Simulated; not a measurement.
All-electron atom: Er IX in [Kr] 4d10 4f(5/2: 5, 7/2: 2) 5s2 5p(1/2: 2, 3/2: 3) (not the ground configuration). All-electron calculation, Dirac Kohn-Sham, BLYP, spin-unpolarised, spherical densities, finite nucleus; Fermi nuclear charge, rms radius 5.2516 fm. Program: a radial shooting solver on a logarithmic mesh with Libxc functionals.

Spin-orbit splittings of the eigenvalues, e(l+1/2) - e(l-1/2), with zeta = 2 splitting/(2l+1) and mean radii in bohr:

shell  occ.  splitting (eV)  zeta (eV)  <r> j=l-1/2  <r> j=l+1/2
2p        6           916.8      611.2      0.07148      0.07876
3p        6           192.5      128.3       0.2147       0.2284
3d       10           42.02      16.81       0.2013       0.2056
4p        6           44.63      29.76       0.5112       0.5409
4d       10           8.332      3.333       0.5621       0.5720
4f        7           1.474     0.4211       0.6395       0.6453
5p        5           8.711      5.807        1.190        1.252

The calculation behind this needed 0.15 s on one thread (processor not recorded).
